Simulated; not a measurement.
Effect of the nuclear size on the hassium ion Hs+, [Rn] 5f14 6d5 7s2. Calculated with a radial shooting solver on a logarithmic mesh with Libxc functionals: Dirac Kohn-Sham, PBE, spin-unpolarised, spherical densities, finite nucleus; open shells are shared between the two j in proportion to 2j + 1; Fermi nuclear charge, rms radius 5.97 fm. The rms radius is varied about that value; shifts are against it.

\begin{tabular}{lrrrrrrrrr}
rms radius (fm) & total energy shift (eV) & density at nucleus (e/bohr^3) & 1s1/2 shift (meV) & 2s1/2 shift (meV) & 6s1/2 shift (meV) & 6p1/2 shift (meV) & 7s1/2 shift (meV) & 6d5/2 shift (meV) & 7p1/2 (empty) shift (meV) \\ \hline
5.3043 & -372 & 2.716e+07 & -135000 & -27400 & -119 & -9.65 & -13.1 & 5.81 & 0.960 \\
5.5012 & -262 & 2.634e+07 & -95200 & -19300 & -84.0 & -6.81 & -9.22 & 4.10 & 0.676 \\
5.9666 & 0 & 2.46e+07 & 0.000 & 0.000 & 0.000 & 0.000 & 0.000 & 0.000 & 0.000 \\
6.5633 & 341 & 2.27e+07 & 124000 & 25100 & 109 & 8.93 & 12.0 & -5.33 & -0.871 \\
7.2494 & 739 & 2.087e+07 & 269000 & 54400 & 236 & 19.5 & 25.9 & -11.6 & -1.88 \\
\end{tabular}

Slopes of the eigenvalues against <r^2> in GHz/fm^2, as finite differences over the two radii next to the reference (eigenvalue slopes, not the field-shift constants of lines): 1s1/2 4140000, 2s1/2 838000, 6s1/2 3640, 6p1/2 297, 7s1/2 400, 6d5/2 -178, 7p1/2 (empty) -29.2.

Run times: 5 timed runs behind this took 0.47 to 0.48 s of wall time each (median 0.48 s), on one thread (processor not recorded).
